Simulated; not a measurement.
`CC(=N)C[SiH3]` + H–F → `FC[SiH3]` + `CC=N`  (substitution at a C–C bond)

Gas-phase electronic energies from the program, PBE0-D4/def2-TZVP geometries. CCSD(T)/CBS adds triple-zeta CCSD(T) − MP2 to the extrapolated MP2 energy (def2 sets, frozen cores). This one scheme is used for every species. DFT in def2-TZVPP. B3LYP here is the variant with VWN-RPA as its local correlation; programs differ in this. One conformer a species, not always the lowest.

Question: Is it downhill or uphill in electronic energy at CCSD(T)/CBS, and by how much? (Best estimate.)

Answer: The calculation gave: Uphill: ΔE = +24.1 kcal/mol.

Question: What do these levels give: B3LYP-D4, ωB97X-V, ωB97M-V, B3LYP, SCS-MP2/def2-TZVPP, CCSD(T)/def2-TZVPP? (Best estimate.)

Answer: The calculation gave: B3LYP-D4 20.2, ωB97X-V 20.3, ωB97M-V 21.3, B3LYP 16.7, SCS-MP2/def2-TZVPP 23.3, CCSD(T)/def2-TZVPP 23.2 kcal/mol.

Largest T1 diagnostic among the species: 0.012.

The D4 term adds +3.5 kcal/mol with B3LYP and +2.0 kcal/mol with PBE0; it sums over pairs of atoms, weighted by their polarisabilities, and B3LYP, whose exchange is more repulsive, gets the larger term. In def2-TZVPP, CCSD(T) changes the Hartree–Fock value by +7.2 kcal/mol (the triples alone add +0.9 kcal/mol) and MP2 changes it by +10.8 kcal/mol.

Wall times of runs on species here (2 to 14 atoms): PBE0-D4/def2-TZVPP single point (4 runs), 0.15 to 5.5 s each on 2 to 4 threads; PBE0-D4/def2-TZVP vibrational analysis (3 runs), 1.2 to 55 s each on 2 threads. They ran on Arm Neoverse V1 or Arm Neoverse V2 (where recorded). Some hosts were shared, so the times are rough. The program was a development build.
